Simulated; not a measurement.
Results of a calculation; reference values are marked as such.
Th, configuration [Rn] 6d2 7s2. Level of theory: Dirac Kohn-Sham, PBE, spin-unpolarised, spherical densities, point nucleus; open shells are shared between the two j in proportion to 2j + 1 (a radial shooting solver on a logarithmic mesh with Libxc functionals).

Unscreened Slater integrals over Kohn-Sham orbitals (eV). Large and small components are both included.

\begin{tabular}{lr}
integral & value \\ \hline
F0(6d5/2,6d5/2) & 7.6529 \\
F2(6d5/2,6d5/2) & 3.9315 \\
F4(6d5/2,6d5/2) & 2.5765 \\
F0(6d5/2,6d3/2) & 7.8604 \\
F2(6d5/2,6d3/2) & 4.0395 \\
G2(6d5/2,6d3/2) & 4.0307 \\
G4(6d5/2,6d3/2) & 2.6458 \\
F0(6d5/2,7s1/2) & 6.6110 \\
G2(6d5/2,7s1/2) & 2.6356 \\
F0(6d5/2,6p3/2) & 9.2050 \\
F2(6d5/2,6p3/2) & 4.1453 \\
G1(6d5/2,6p3/2) & 4.3846 \\
G3(6d5/2,6p3/2) & 2.7327 \\
F0(6d3/2,6d3/2) & 8.0865 \\
F2(6d3/2,6d3/2) & 4.1730 \\
F0(6d3/2,7s1/2) & 6.7281 \\
G2(6d3/2,7s1/2) & 2.4878 \\
F0(6d3/2,6p3/2) & 9.5863 \\
F2(6d3/2,6p3/2) & 4.4764 \\
G1(6d3/2,6p3/2) & 4.9588 \\
G3(6d3/2,6p3/2) & 3.0839 \\
F0(7s1/2,7s1/2) & 6.0315 \\
F0(7s1/2,6p3/2) & 7.3862 \\
G1(7s1/2,6p3/2) & 0.81080 \\
F0(6p3/2,6p3/2) & 12.586 \\
F2(6p3/2,6p3/2) & 6.8745 \\
\end{tabular}

Cost: the calculation behind this took 0.22 s of wall time on one thread (processor not recorded).
